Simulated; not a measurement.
Calculated with an electronic-structure code (gas phase, PBE0-D4/def2-TZVP geometries, no zero-point term in ΔE). CCSD(T)/CBS is the MP2 limit (def2-TZVPP, def2-QZVPP) plus CCSD(T) − MP2 in def2-TZVPP, frozen cores. This one scheme is used for every species. Functionals use def2-TZVPP. B3LYP here is the variant with VWN-RPA as its local correlation; programs differ in this. For Ge outer-core shells are correlated without core-valence functions, which leaves a few kJ/mol of doubt a bond. Scalar relativity is left out up to krypton.

Consider the difluorocarbene loss: `[F][GeH2][C](F)(F)F` → `[F][GeH2][F]` + `F[C]F`.

`[F][GeH2][C](F)(F)F`:

Z-matrix (Å, degrees):
```
Ge
C 1 2.007
F 1 1.733 2 105.0
H 1 1.529 2 110.0 3 -115.7
H 1 1.529 2 110.0 3 115.7
F 2 1.346 1 109.9 3 179.9
F 2 1.338 1 112.3 3 -60.8
F 2 1.338 1 112.3 3 60.5
```

`[F][GeH2][F]`:

Z-matrix (Å, degrees):
```
Ge
F 1 1.724
F 1 1.724 2 105.0
H 1 1.527 2 107.9 3 -114.9
H 1 1.527 2 107.9 3 114.9
```

`F[C]F`:

```xyz
3

F    -0.060    0.284   -1.019
C    -0.190    0.416    0.263
F     0.250   -0.699    0.756
```

| level | ΔE (kJ/mol) | difference from CCSD(T)/CBS |
| --- | --- | --- |
| LDA (SPW92) | 206.5 | 74.6 |
| r2SCAN0-D4 | 158.7 | 26.8 |
| PBE | 147.1 | 15.2 |
| revPBE | 123.8 | -8.1 |
| B3LYP | 125.1 | -6.8 |
| r2SCANh | 154.3 | 22.4 |
| r2SCAN0 | 156.7 | 24.8 |
| HF/def2-SVP | 124.3 | -7.6 |
| MP2/def2-QZVPP | 141.3 | 9.4 |
| CCSD/CBS(def2) | 130.7 | -1.2 |
| CCSD(T)/CBS | 131.9 | 0 |

Q: What do rigid-rotor, harmonic-oscillator terms from PBE0-D4/def2-TZVP frequencies (298.15 K, 1 bar) make of the CCSD(T)/CBS value? (Estimate.)

A: The calculation gave: ΔZPE = -12.1 kJ/mol, ΔH = +122.2 kJ/mol, ΔS = 158 J/(mol·K), ΔG = +75.2 kJ/mol. Modes under 50 cm⁻¹ make the entropy rough.

Largest T1 diagnostic among the species: 0.017.

In def2-TZVPP, CCSD(T) changes the Hartree–Fock value by +34.6 kJ/mol (the triples alone add +1.3 kJ/mol) and MP2 changes it by +47.0 kJ/mol. From r2SCAN to r2SCAN0 (25 % exact exchange), in def2-TZVPP and without D4, ΔE moves by +4.2 kJ/mol.

CCSD(T)/CBS has its own doubt, a few kJ/mol and more with outer-core shells, so smaller differences from it don't rank the levels.

Wall-clock times of runs on species here (3 to 8 atoms): CCSD(T)/def2-SVP single point (3 runs), 0.61 to 12 s each on 2 to 4 threads; PBE0-D4/def2-TZVPP single point (3 runs), 0.77 to 2.8 s each on 2 to 4 threads; CCSD(T)/def2-TZVPP single point (3 runs), 2.6 s to 4.4 min each on 2 to 4 threads; PBE0-D4/def2-TZVP relaxation (3 runs), 6.5 to 29 s each on 2 to 4 threads; CCSD(T)/def2-QZVPP single point, 17 s on one NVIDIA H100 GPU, with 2 threads; PBE0-D4/def2-TZVP vibrational analysis (3 runs), 4.8 s to 2.3 min each on 2 to 4 threads. They ran on AMD EPYC 7R13 or Arm Neoverse V1 (where recorded). Some hosts and some GPUs were shared, and the program was a development build.
